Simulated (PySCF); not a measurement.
# Does the structure fit the spectrum?

A compound C₁₀H₁₁N gives the data below (simulated from a calculation) and was assigned the structure `C=C(C)/C=C\c1ccccn1`.

¹³C{¹H} NMR (computed): δ 167.8 (C), 155.8 (C), 154.6 (CH), 144.4 (CH), 142.2 (CH), 127.9 (CH2), 127.8 (CH), 125.8 (CH), 123.8 (CH2), 48.5 (CH2).

¹H NMR (400 MHz, computed): δ 8.81 (d, 1H), 7.86 (m, 1H), 7.64 (d, 1H), 7.21 (m, 1H), 6.47 (m, 1H), 6.16 (m, 1H), 5.52 (br s, 1H), 5.40 (m, 1H), 5.30 (br s, 1H), 3.97 (s, 2H).

Computational details: structure optimised with GFN2-xTB, PBE0/pcSseg-1 with gauge-including orbitals, in PySCF 2.14 (one conformer, relativity neglected, isolated molecule, one averaged value for each set of equivalent atoms).

Shifts are taken against calculated references (same method and geometry level): ¹H (σ = 31.72 ppm) and ¹³C (σ = 186.93 ppm) against TMS.

**Question.** Compare with the shifts computed for the proposed structure, pairing carbons in order of shift.

**Answer.** Atoms are numbered as in `[CH2:1]=[C:2]([CH3:3])/[CH:4]=[CH:5]\[c:6]1[cH:7][cH:8][cH:9][cH:10][n:11]1`. Each H is labelled by its parent atom.

```
atom  computed for proposal  given list  difference
  C6                  165.5       167.8        -2.3
 C10                  154.7       155.8        -1.1
  C2                  151.0       154.6        -3.6
  C4                  143.4       144.4        -1.0
  C8                  141.2       142.2        -1.0
  C5                  140.3       127.9       +12.4
  C7                  132.6       127.8        +4.8
  C1                  127.4       125.8        +1.6
  C9                  125.9       123.8        +2.1
  C3                   25.7        48.5       -22.8
```

The rms difference is 8.5 ppm and the largest -22.8 ppm at C3 (allylic methyl carbon). The carbon types in order of shift don't match either: C, CH, C, CH, CH, CH, CH, CH2, CH, CH3 for the proposal against C, C, CH, CH, CH, CH2, CH, CH, CH2, CH2 in the data. The proposal doesn't fit.

**Question.** Which isomer fits?

**Answer.** `c1cccc(CC(C=C)=C)n1`.

- Carbon types of the structure: 2 × C, 5 × CH, 3 × CH2, which accounts for all hydrogens.
- δC 154.6: aromatic CH next to a ring nitrogen; the adjacent pyridine-type nitrogen withdraws density from it.
- δC 144.4: alkene CH; an sp2 carbon of a C=C bond.
- δC 127.9, 123.8: terminal =CH2 carbon; the olefinic region.
- δH 8.81: hydrogen on an aromatic CH next to a ring nitrogen; ring current plus the neighbouring ring nitrogen.

Other isomers checked: C=C/C=C/C=C\n1cccc1 (rms 24.8 ppm); C=C=C(C)n1cccc1C=C (rms 27.0 ppm).

The shifts were computed for this structure.

Shifts are as computed. Against solution values, carbons near 30 ppm lie about +3 ppm off and those near 130 ppm about +5 ppm. Of 1211 compounds with measured shifts, 218 miss one by over three times the rms of a fit or turn the order of signals round; such compounds aren't used in these exercises. No couplings were computed; multiplicities are counted from neighbouring protons, with m where these are inequivalent, close in shift, in a saturated or five-membered ring or joined by F or P, and br s for small geminal =CH2 splittings.

Timing: 4 timed runs behind this (PBE0/pcSseg-1 NMR shielding; inputs of 22 atoms) took 53 to 61 s of wall time each, on one thread of Arm Neoverse V1 (where recorded). Some hosts were shared, so the times are rough.
